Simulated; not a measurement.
Cf2+, configuration [Rn] 5f10. All-electron calculation, scalar-relativistic Kohn-Sham, exchange-only LDA, spin-polarised, spherical densities, point nucleus; open shells are filled with parallel spins first (spin-orbit coupling, left out, can overturn this in heavy ions). Program: a radial shooting solver on a logarithmic mesh with Libxc functionals.

X-ray form factor f0, the Fourier transform of the density (f0(0) = 96):

sin(theta)/lambda (1/angstrom),f0 (electrons)
0.05,95.015
0.1,92.260
0.15,88.234
0.2,83.536
0.25,78.675
0.3,73.994
0.4,65.744
0.5,59.025
0.6,53.485
0.8,44.784
1,38.261
1.25,32.016
1.5,26.992
2,19.536

Time and hardware: the run behind this took 0.51 s of wall time on one thread (processor not recorded).
